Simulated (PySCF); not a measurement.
Rb (SMILES [Rb]), doublet (all electrons, no relativity).

PySCF was given this input:
```python
from pyscf import gto, scf, dft

mol = gto.M(
    atom='''
Rb    0.000000    0.000000    0.000000
''',
    basis='3-21g',
    charge=0,
    spin=1,
    verbose=4,
)

mf = dft.UKS(mol)
mf.xc = 'pbe0'
mf.kernel()
```

Q: What does this run give for the dipole moment, <S^2>, number of basis functions, total energy?

A: 
```
Item                              Result
-------------------------  -------------
dipole moment                     0.00 D
<S^2>                              0.750
number of basis functions             26
total energy               -2926.1578 Eh
```

These values belong to the state on which the SCF converged, which isn't shown to be the lowest.
